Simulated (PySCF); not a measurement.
¹⁵N chemical shifts

Level of theory: geometry from GFN2-xTB, σ from GIAO-PBE0/pcSseg-1, in PySCF 2.14.0 with density-fitted response routines (no solvent model, rapidly exchanging positions averaged, relativity neglected, one conformer).

Shieldings were converted by a linear fit to measured shifts: ¹⁵N: δ = -148.07 − 0.921σ (rms 6.3 ppm, 71 shifts vs CH3NO2, solution or neat liquid). Occasional misses reach two or three times the rms, and more in compound classes unlike the fitted ones.

Problem. Give the ¹⁵N shifts of `CCOc1cnccn1`, `C=C1C(Cl)=C1C#N`, `CC(C)(C)/C(C#N)=C(/F)C#N`, `N#Cc1cccc(C#N)c1C#N`.

Solution. 
```csv
compound,environment,δ (ppm)
[CH3:1][CH2:2][O:3][c:4]1[cH:5][n:6][cH:7][cH:8][n:9]1,N6: pyridine-type ring nitrogen,-36.8
[CH3:1][CH2:2][O:3][c:4]1[cH:5][n:6][cH:7][cH:8][n:9]1,N9: pyridine-type ring nitrogen,-100.0
C=C1C(Cl)=C1C#N,nitrile nitrogen,-58.5
[CH3:1][C:2]([CH3:3])([CH3:4])/[C:5]([C:6]#[N:7])=[C:8](/[F:9])[C:10]#[N:11],N11: nitrile nitrogen,-71.2
[CH3:1][C:2]([CH3:3])([CH3:4])/[C:5]([C:6]#[N:7])=[C:8](/[F:9])[C:10]#[N:11],N7: nitrile nitrogen,-71.2
[N:1]#[C:2][c:3]1[cH:4][cH:5][cH:6][c:7]([C:8]#[N:9])[c:10]1[C:11]#[N:12],N12: nitrile nitrogen,-75.1
[N:1]#[C:2][c:3]1[cH:4][cH:5][cH:6][c:7]([C:8]#[N:9])[c:10]1[C:11]#[N:12],N1/9: nitrile nitrogen (×2),-85.1
```

Timing: 4 timed runs behind this (PBE0/pcSseg-1 NMR shielding; inputs of 9 to 20 atoms) took 19 to 77 s of wall time each, on one thread (processor not recorded).
